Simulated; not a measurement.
Reactions of `O[Si](O)(Cl)[SiH](F)Cl`.

Isolated molecules relaxed with PBE0-D4/def2-TZVP; ΔE leaves out vibrations. CCSD(T)/CBS is the MP2 limit (def2-TZVPP, def2-QZVPP) plus CCSD(T) − MP2 in def2-TZVPP, frozen cores. This one scheme is used for every species. DFT in def2-TZVPP. For Ge outer-core shells are correlated without core-valence functions, which leaves a few kJ/mol of doubt a bond. Scalar relativity is left out up to krypton. One conformer a species, not always the lowest.

```
                                                                              reaction  PBE0-D4 (kJ/mol)  r2SCAN-D4 (kJ/mol)
                        `O[Si](O)(Cl)[SiH](F)Cl` + H₂ → `O[Si@H](Cl)[Si@H](F)Cl` + H₂O                91                 101
`O[Si](O)(Cl)[SiH](F)Cl` + `C=C1C[SiH2]1` → `O[Si@H](Cl)[Si@H](F)Cl` + `C=C1[SiH2]C1O`               267                 263
      `O[Si](O)(Cl)[SiH](F)Cl` + `[Cl][GeH3]` → `O[Si](O)(Cl)[GeH2][Cl]` + `F[SiH2]Cl`               -23                 -25
   `O[Si](O)(Cl)[SiH](F)Cl` + dichlorosilane → `O[Si](O)(Cl)[SiH](Cl)Cl` + `F[SiH2]Cl`                -7                  -7
                                 `O[Si](O)(Cl)[SiH](F)Cl` → `O[Si@@H](Cl)O[Si@H](F)Cl`              -135                -147
             `O[Si](O)(Cl)[SiH](F)Cl` + `C#CCCl` → `O[Si](O)(Cl)Cl` + `C#CC[SiH](F)Cl`              -191                -201
                      `O[Si](O)(Cl)[SiH](F)Cl` + HCl → `O[Si](O)(Cl)[SiH](Cl)Cl` + H–F                28                  37
                                    `O[Si](O)(Cl)[SiH](F)Cl` → `O[SiH2]O[Si](F)(Cl)Cl`              -116                -128
             `O[Si](O)(Cl)[SiH](F)Cl` + `C=CCCl` → `C=CC[SiH](F)Cl` + `O[Si](O)(Cl)Cl`              -179                -188
                          `O[Si](O)(Cl)[SiH](F)Cl` + H₂ → `O[Si](O)(Cl)[SiH2]Cl` + H–F               105                 120
```

(1) Give the CCSD(T)/CBS values in the same order. (Best estimate.)

Largest T1 diagnostic: 0.023, for `C=C1[SiH2]C1O`.

Results:

(1) Computed: 94, 282, -28, -8, -154, -201, 33, -135, -188, 110 kJ/mol.

Wall times of runs on species here (2 to 12 atoms): CCSD(T)/def2-QZVPP single point (5 runs), 0.15 to 14 s each on 2 threads, plus one NVIDIA H100 GPU for one of the runs; r2SCAN-D4/def2-TZVPP single point (21 runs), 0.2 to 16 s each on 2 to 4 threads, plus one NVIDIA H100 GPU for 7 of the runs; MP2/def2-QZVPP single point (16 runs), 3 to 27 s each on 2 to 4 threads, plus one NVIDIA H100 GPU for 7 of the runs; PBE0-D4/def2-TZVP vibrational analysis (11 runs), 0.15 s to 2.2 min each on 2 to 4 threads. They ran on various AMD EPYC, Arm Neoverse and Intel Xeon processors (where recorded). Some hosts and some GPUs were shared, and the program was a development build.
